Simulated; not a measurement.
The mendelevium ion Md59+, 42 electrons, occupied as [Kr] 4d6 (the NIST ground configuration). All-electron calculation, Dirac Kohn-Sham, LDA (Slater exchange, Perdew-Zunger correlation), spin-unpolarised, spherical densities, finite nucleus; open shells fill j = l - 1/2 first; Fermi nuclear charge, rms radius 5.89 fm (estimated from 0.836 A^(1/3) + 0.57 fm). Program: a radial shooting solver on a logarithmic mesh with Libxc functionals.

Normalised radial functions P(r) = r R(r) (large component), r in bohr:

r           3d5/2
0.0004969  0.0000
0.0006317  0.0000
0.0007966  0.0000
0.001013   0.0001
0.001287   0.0002
0.001637   0.0004
0.002064   0.0007
0.002624   0.0014
0.003336   0.0027
0.004207   0.0052
0.005348   0.0101
0.006798   0.0193
0.008642   0.0366
0.0109     0.0668
0.01385    0.1221
0.01761    0.2179
0.02221    0.3703
0.02824    0.6169
0.0359     0.9796
0.04563    1.4650
0.05755    2.0145
0.07316    2.5589
0.093      2.9024
0.1173     2.8707
0.1491     2.3955
0.1895     1.6139
0.241      0.8325
0.3039     0.3197
0.3863     0.0787
0.4911     0.0114
0.6193     0.0009
0.7873     0.0000

3d5/2: eigenvalue -7774.6 eV, 0 radial nodes, <r> = 0.123 bohr, 90 % of the charge inside 0.189 bohr.

Cost: the calculation behind this needed 0.16 s of wall time on one thread of Intel Xeon Platinum 8259CL. The host was shared, so the time is rough.
